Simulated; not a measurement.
Correlation energies from several functionals, in hartree. Species: O6+ [He]; N3+ [He] 2s2; Cr [Ar] 3d5 4s1. All-electron calculation, non-relativistic Kohn-Sham, LDA (Slater exchange, Perdew-Wang correlation), spin-polarised, spherical densities, point nucleus. Program: a radial shooting solver on a logarithmic mesh with Libxc functionals. Every spin shell is full or empty, so the densities are truly spherical. Functionals are evaluated on that one density, not self-consistently.

functional,O6+,N3+,Cr
PW92,-0.18887,-0.29172,-1.9370
PZ,-0.18851,-0.29130,-1.9269
Wigner,-0.10848,-0.20350,-1.1090
Chachiyo,-0.18610,-0.28579,-1.9002
PBE,-0.047458,-0.098562,-0.98272
PBEsol,-0.061266,-0.12178,-1.1354
P86,-0.070253,-0.11413,-1.1160
PW91,-0.059519,-0.11305,-1.0730
OP (B88),-0.074683,-0.12844,-0.96771
TPSS,-0.048424,-0.10041,-0.98279
SCAN,-0.043567,-0.099936,-0.99240
r2SCAN,-0.043567,-0.10025,-1.0012
Tao-Mo,-0.032958,-0.077045,-0.92340

Run times: 3 timed runs behind this needed 0.1 to 0.24 s of wall time each, on one thread (processor not recorded).
